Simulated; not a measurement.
Worked example: the step energy

An elementary step of CH₄BClO, singlet (CH₄BClO ([CH3][B]([OH])[Cl]) → CH₂BCl ([CH2][B][Cl]) + H₂O (still joined by a long B–O bond); B–O, C–H broken or loosened, O–H formed or tightened). “Start” and “end” are the PBE0-D4/def2-TZVP structures reached by relaxing down either side of its saddle point, with the molecules still in contact.

Program: an electronic-structure code. Basis: def2-TZVPP and def2-QZVPP. Cores are frozen in the correlated methods.

Energies in eV:

| quantity | end | start |
| --- | --- | --- |
| Hartree–Fock, triple zeta (X = 3) | -16307.95334 | -16311.36592 |
| Hartree–Fock, quadruple zeta (X = 4) | -16308.48277 | -16311.88980 |
| MP2 correlation, X = 3 | -19.44717 | -19.16006 |
| MP2 correlation, X = 4 | -21.00093 | -20.70683 |
| CCSD(T) correlation, X = 3 | -21.21192 | -20.90917 |

Q: Work out the step energy at the basis limit: extrapolate Hartree–Fock as E(X) = E∞ + A exp(−7.88 √X) and the MP2 correlation as E(X) = E∞ + B X^−2.97 (the exponents that Neese and Valeev fitted for def2-TZVPP and QZVPP), then add CCSD(T) − MP2 in triple zeta.

A: Each step is linear, so take the differences first (end − start): Hartree–Fock 3.41258 (X = 3) and 3.40703 (X = 4); MP2 correlation -0.28711 and -0.29410; CCSD(T) correlation -0.30275.
Two points give E∞ = E(4) + w [E(4) − E(3)], with w = 1/(exp(7.88 (2 − √3)) − 1) = 0.1377 for Hartree–Fock and w = 1/((4/3)^2.97 − 1) = 0.7407 for the correlation.
Hartree–Fock: 3.40703 + 0.1377 × (-0.00555) = 3.4063 eV.
MP2 correlation: -0.29410 + 0.7407 × (-0.00699) = -0.2993 eV.
CCSD(T) − MP2: -0.30275 − (-0.28711) = -0.0156 eV.
Sum: 3.4063 + (-0.2993) + (-0.0156) = 3.0914 eV, or 71.29 kcal/mol. Plain CCSD(T) in triple zeta gives 3.1098 eV, so the larger basis shifts the result by -0.0184 eV.

No T1 diagnostic of these runs exceeds 0.013.

Labels in which every atom is bracketed show which atoms are joined, not bond orders.

For scale, one of the runs: CCSD(T)/def2-TZVPP, 191 basis functions, launched by `dft run in.yaml --threads 2 --pin off --events-out ev --progress --plain --max-ram 4352MiB`. Time: 66 s of wall clock on 2 CPU threads of an Arm Neoverse V2; the host was shared. Peak host memory: 2.1 GiB.
